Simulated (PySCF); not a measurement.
The PySCF input for the formyloxyl radical, with one C–O bond deliberately stretched, so not at its equilibrium geometry:
```python
from pyscf import gto, scf

mol = gto.Mole()
mol.atom = '''
    O     1.156235   -0.013127    0.009834
    C    -0.024571    0.191522    0.000459
    O    -1.442754   -0.453344   -0.013911
    H    -0.178603    1.392118    0.003334
'''
mol.basis = 'def2-svp'
mol.charge = 0
mol.spin = 1
mol.verbose = 4
mol.build()

mf = scf.UHF(mol)
mf.kernel()
```

**Question.** What total energy does HF/def2-SVP (PySCF) give?

**Answer.** -187.909910 Ha

**Question.** What dipole moment does HF/def2-SVP give?

**Answer.** 1.43 D

**Question.** Give the HOMO energy at the level HF/def2-SVP.

**Answer.** -12.66 eV

**Question.** What is the computed <S^2> (HF/def2-SVP)?

**Answer.** 0.766

These values belong to the state on which the SCF converged, which isn't shown to be the lowest.
